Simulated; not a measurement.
CH26Sn15, a nanocrystal cut from the lattice of tin (1 of the caps CH3), relaxed as a singlet with RKS PBE-D4/def2-SVP, starting from a model built from a lattice or polyhedron. Force threshold 0.03 eV/Å.

In the def2 sets Sn takes a core potential; there is no spin–orbit coupling. Single mean-field runs in def2-SVP are fitted with def2-universal-jkfit.

Start:

```
atom   x (Å)   y (Å)   z (Å)
 Sn1  -0.399  -5.112   0.467
 Sn2  -3.033   3.652   0.865
 Sn3  -1.720  -0.729   0.668
 Sn4  -0.191  -2.476  -3.286
 Sn5  -1.506   1.906  -3.070
 Sn6   2.363   0.583  -0.985
 Sn7   3.660  -3.827  -1.181
 Sn8   1.054   4.954  -0.809
 Sn9  -0.524  -2.830   2.106
Sn10   1.046  -4.578  -1.867
Sn11  -1.794   1.622   2.286
Sn12  -1.558   4.238  -1.489
Sn13   3.570  -1.511   0.432
Sn14   2.272   2.889   0.637
Sn15  -0.276  -0.171  -1.662
 C16  -2.908   1.170   4.103
 H17   0.351  -6.388   1.348
 H18  -2.001  -5.570   0.050
 H19  -3.072   5.070   1.863
 H20  -4.650   3.234   0.443
 H21  -3.340  -1.168   0.267
 H22  -1.785  -2.940  -3.681
 H23   0.699  -2.164  -4.701
 H24  -3.086   1.453  -3.477
 H25  -0.592   2.239  -4.515
 H26   3.251   0.889  -2.424
 H27   4.435  -5.082  -0.301
 H28   4.550  -3.487  -2.626
 H29   0.987   6.393   0.218
 H30   1.954   5.306  -2.220
 H31  -1.373  -3.142   3.511
 H32   1.130  -2.338   2.500
 H33   1.116  -5.988  -2.822
 H34  -2.525   0.303   4.561
 H35  -2.850   2.003   4.738
 H36  -3.952   1.007   3.862
 H37  -0.178   2.070   2.704
 H38  -2.340   5.498  -2.346
 H39   2.707  -1.845   1.868
 H40   5.185  -1.042   0.835
 H41   1.395   2.580   2.091
 H42   3.928   3.329   1.039
```

| step | energy (eV) | largest force component (eV/Å) | SCF passes |
| --- | --- | --- | --- |
| 1 | -88934.7733 | 1.889 | 21 |
| 2 | -88934.8584 | 1.324 | 25 |
| 3 | -88935.1526 | 0.411 | 20 |
| 4 | -88935.2091 | 0.043 | 18 |
| 5 | -88935.2118 | 0.008 | 19 |
| 6 | -88935.2131 | 0.038 | 18 |
| 7 | -88935.2134 | 0.026 | 14 |

Force components are those of the run's own axes.

End:

Cartesian coordinates in Å:
```
Sn -0.417 -5.170 0.504
Sn -3.042 3.730 0.919
Sn -1.721 -0.689 0.707
Sn -0.158 -2.507 -3.228
Sn -1.480 1.953 -3.034
Sn 2.400 0.586 -0.994
Sn 3.716 -3.874 -1.177
Sn 1.064 5.048 -0.810
Sn -0.674 -2.886 2.127
Sn 1.076 -4.614 -1.818
Sn -1.942 1.580 2.365
Sn -1.571 4.267 -1.422
Sn 3.787 -1.488 0.314
Sn 2.491 2.990 0.474
Sn -0.242 -0.170 -1.641
C -3.123 1.104 4.144
H 0.307 -6.478 1.392
H -2.007 -5.692 0.036
H -3.137 5.163 1.900
H -4.672 3.329 0.467
H -3.322 -1.145 0.186
H -1.774 -2.958 -3.683
H 0.710 -2.182 -4.700
H -3.087 1.482 -3.502
H -0.602 2.279 -4.499
H 3.215 0.874 -2.508
H 4.513 -5.157 -0.317
H 4.600 -3.624 -2.651
H 1.062 6.485 0.168
H 1.892 5.442 -2.286
H -1.692 -3.238 3.493
H 0.882 -2.455 2.764
H 1.118 -6.043 -2.818
H -2.665 0.240 4.663
H -3.135 1.980 4.822
H -4.159 0.851 3.848
H -0.340 2.017 2.883
H -2.345 5.558 -2.303
H 3.068 -1.755 1.871
H 5.435 -1.008 0.593
H 1.820 2.711 2.050
H 4.148 3.465 0.702
```

By distances, no bond broke or formed. The bond that changes most is Sn9–H31, from 1.67 to 1.74 Å (atoms count from 1).

The force fell under the threshold at step 5, but the optimiser went on. No frequencies were taken in this run, so the end may be a saddle point.

Run time 47 s (2 threads of AMD EPYC 7R13 on a shared host and a share (18 GiB) of an NVIDIA H100 80GB HBM3), peak host memory 1.2 GiB.
